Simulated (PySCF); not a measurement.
# Radial density of Rn⁶⁴⁺ (radon, charge +64)

UHF, [Ar] 3d4, high-spin 5D determinant. Computed with PySCF 2.14 in an uncontracted even-tempered set (16 s from 19 bohr⁻², ratio 2.5; 10 p from 25 bohr⁻², ratio 2.5; 7 d from 25 bohr⁻², ratio 2.5; 4 f from 90 bohr⁻², ratio 2.7; 3 g from 130 bohr⁻², ratio 2.7), with no relativity, point nucleus.

```csv
r (bohr),4πr²ρ (e/bohr),4πr²(ρα − ρβ)
0.000305,0.5053,0.0000
0.000512,1.379,0.0000
0.000862,3.675,-0.0001
0.00145,9.399,-0.0002
0.00244,22.44,-0.0004
0.00410,47.75,-0.0009
0.00690,84.00,-0.0013
0.0116,109.8,0.0045
0.0195,103.4,0.1002
0.0328,116.1,1.1458
0.0552,143.2,7.9672
0.0929,86.00,26.0579
0.156,89.08,25.0995
0.263,16.80,3.1369
0.442,0.1432,0.0241
```

A non-relativistic calculation at this Z misses sizeable relativistic shifts. Spin-orbit coupling is strong in this species (close to jj coupling), so the high-spin LS determinant is a model state, not a physical level.
